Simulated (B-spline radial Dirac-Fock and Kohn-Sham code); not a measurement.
**Magnetic form factor of the 6d shell of Rf**

System: the Rf atom in the configuration [Rn] 5f14 6d2 7s1 7p1 (an excited configuration).

These are calculated numbers from a radial atomic solver; the model is Dirac-Fock densities. ⟨j_K⟩ is the integral of the 6d radial density with the spherical Bessel function j_K(4πsr), s = sin θ/λ.

| s (Å⁻¹) | ⟨j0⟩ | ⟨j2⟩ | ⟨j4⟩ |
| --- | --- | --- | --- |
| 0 | 1.0000 | 0.0000 | 0.0000 |
| 0.05 | 0.8630 | 0.0528 | 0.0015 |
| 0.07 | 0.7515 | 0.0924 | 0.0049 |
| 0.09 | 0.6272 | 0.1324 | 0.0114 |
| 0.11 | 0.5024 | 0.1671 | 0.0210 |
| 0.14 | 0.3330 | 0.2021 | 0.0398 |
| 0.18 | 0.1616 | 0.2144 | 0.0670 |
| 0.22 | 0.0541 | 0.1968 | 0.0893 |
| 0.28 | -0.0186 | 0.1444 | 0.1057 |
| 0.36 | -0.0304 | 0.0739 | 0.0994 |
| 0.45 | -0.0104 | 0.0227 | 0.0735 |
| 0.57 | 0.0103 | -0.0031 | 0.0373 |
| 0.72 | 0.0137 | -0.0032 | 0.0094 |
| 0.91 | 0.0049 | 0.0049 | -0.0013 |
| 1.15 | -0.0014 | 0.0066 | 0.0009 |
| 1.45 | -0.0001 | 0.0021 | 0.0042 |

Radial moments of the shell: ⟨r²⟩ = 8.099, ⟨r⁴⟩ = 129.4, ⟨r⁶⟩ = 3746 in powers of bohr.
